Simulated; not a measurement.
Xe+, configuration [Kr] 4d10 5s1 5p5 6s1 (not the ground configuration). Calculated with a radial shooting solver on a logarithmic mesh with Libxc functionals: scalar-relativistic Kohn-Sham, PBE, spin-polarised, spherical densities, finite nucleus; open shells are filled with parallel spins first (spin-orbit coupling, left out, can overturn this in heavy ions); Fermi nuclear charge, rms radius 4.7859 fm.

Normalised radial functions P(r) = r R(r), r in bohr:

r	4d up	5s down	5p up
0.001721	0.0000	0.0425	0.0012
0.002716	0.0001	0.0609	0.0028
0.004285	0.0002	0.0842	0.0061
0.006815	0.0007	0.1098	0.0136
0.01075	0.0026	0.1276	0.0288
0.01697	0.0087	0.1181	0.0576
0.02698	0.0286	0.0517	0.1055
0.04257	0.0842	-0.0790	0.1597
0.06771	0.2194	-0.2017	0.1681
0.1068	0.4501	-0.1262	0.0424
0.1685	0.6431	0.1881	-0.1922
0.2681	0.4054	0.2610	-0.2126
0.4229	-0.4369	-0.2558	0.1934
0.6673	-1.1451	-0.3823	0.3706
1.061	-0.9185	0.4562	-0.2408
1.674	-0.3241	0.8744	-0.7851
2.663	-0.0417	0.4322	-0.5652
4.201	-0.0014	0.0686	-0.1500
6.629	0.0000	0.0024	-0.0116
10.54	0.0000	0.0000	-0.0001

4d up: eigenvalue -75.656 eV, 1 radial node at r = 0.343 bohr, <r> = 0.875 bohr, 90 % of the charge inside 1.33 bohr. 5s down (empty): eigenvalue -32.740 eV, 4 radial nodes at r = 0.0330, 0.131, 0.349, 0.850 bohr, <r> = 1.78 bohr, 90 % of the charge inside 2.58 bohr. 5p up: eigenvalue -21.797 eV, 3 radial nodes at r = 0.117, 0.352, 0.920 bohr, <r> = 2.09 bohr, 90 % of the charge inside 3.05 bohr.

Cost: the calculation behind this took 0.26 s of wall time on one thread (processor not recorded).
